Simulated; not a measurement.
Family: Si29H36, surface. Gas-phase values, no solvent. Each species was relaxed from one start; no search for lower structures was made at this level.

Method: the program with PBE-D3(BJ)/def2-SVP.

```
species                                      vertical ionisation energy (Delta-SCF) (eV)  LUMO (eV)  HOMO (eV)  dipole moment (D)
-------------------------------------------  -------------------------------------------  ---------  ---------  -----------------
unchanged dot (Si29H36 nanodot)                                                      [?]      -2.43      -6.21               0.00
one H removed (Si29H35 (one dangling bond))                                            –          –          –               0.19
one H replaced by F (Si29H35-F)                                                     7.58        [?]      -6.21               1.35
one H replaced by SH (Si29H35-SH)                                                   7.38        [?]      -5.81                  –
```

Task: Some entries are withheld; supply them.

Result: 
- unchanged dot (Si29H36 nanodot), vertical ionisation energy (Delta-SCF) (eV): 7.55
- one H replaced by F (Si29H35-F), LUMO (eV): -2.58
- one H replaced by SH (Si29H35-SH), LUMO (eV): -2.46
